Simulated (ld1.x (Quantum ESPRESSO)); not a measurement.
# Before and after: TM potential for Pu

```
Element                 : Pu (Z = 94)
Generator               : ld1.x (Quantum ESPRESSO) 7.5
Type                    : norm-conserving Troullier–Martins (Kleinman–Bylander form)
Functional              : BLYP
Relativity              : scalar-relativistic
Frozen core             : [Rn]
Valence charge          : 8
Reference configuration : 5f6 6d0 7s1 7p1
Partial waves           : 7p (bound): rc 4.20 bohr; 6d (bound, empty): rc 2.75 bohr; 5f (bound): rc 1.85 bohr; 7s (bound): rc 2.85 bohr
Local potential         : the s channel
Core correction         : Bessel-smoothed model core inside 1.70 bohr
```

Change: wave 5f (bound): rc 1.85 bohr becomes 5f (bound): rc 2.02 bohr.

Cutoffs: the cutoffs (Ry, on a coarse ladder) from which the occupation-weighted sum of valence levels, in a spherical-Bessel basis at the reference potential, stays within 10 and 1 mRy of its value at 400 Ry; they do not see the model core or the augmentation charge, which bear on the density cutoff. Errors are all-electron minus pseudo energies relative to the spin-unpolarised reference configuration.

Problem. What does the change do?

Solution. The potential gets softer (90 Ry and 110 Ry → 80 Ry and 100 Ry); the errors of the 7 common tests hardly move; neither file shows a bound ghost. A larger radius leaves more room for a smooth pseudo-wave, so fewer plane waves are needed.

```csv
quantity,base,changed
"cutoff, loose",90 Ry,80 Ry
"cutoff, tight",110 Ry,100 Ry
loose cutoff by channel (10 mRy a level),"p 6 Ry, f 80 Ry, s 6 Ry","p 6 Ry, f 70 Ry, s 6 Ry"
bound ghosts,none,none
"error for 5f6 6d0 7s2 7p0, meV [ΔE -3.05 eV]",-3.7,-3.6
"error for 5f6 6d0 7s1 7p0, meV [ΔE 3.25 eV]",-4.0,-4.0
"error for 5f6 6d0 7s0 7p0, meV [ΔE 15.08 eV]",-35,-35
"error for 5f6 6d0 7s0 7p2, meV [ΔE 3.38 eV]",-12,-12
"error for 5f6 6d0 7s1.5 7p0, meV [ΔE -0.55 eV]",-2.7,-2.7
"error for 5f7 6d0 7s0 7p0, meV [ΔE 5.55 eV]",-553,-538
"error for 5f5 6d1 7s1 7p0, meV [ΔE 5.53 eV]",-404,-365
s: phases at 4.54 bohr within 0.05 rad from the reference energy up to (Ry; the scan ends near 5),0.7,0.7
p: phases at 4.54 bohr within 0.05 rad from the reference energy up to (Ry; the scan ends near 5),0.9,0.9
d: phases at 4.54 bohr within 0.05 rad from the reference energy up to (Ry; the scan ends near 5),0.7,0.7
f: phases at 4.54 bohr within 0.05 rad from the reference energy up to (Ry; the scan ends near 5),0.3,0.3
```

Of two timed runs behind this, the shorter needed 2.7 s of wall time and the longer 2.8 s, on one thread (processor not recorded).
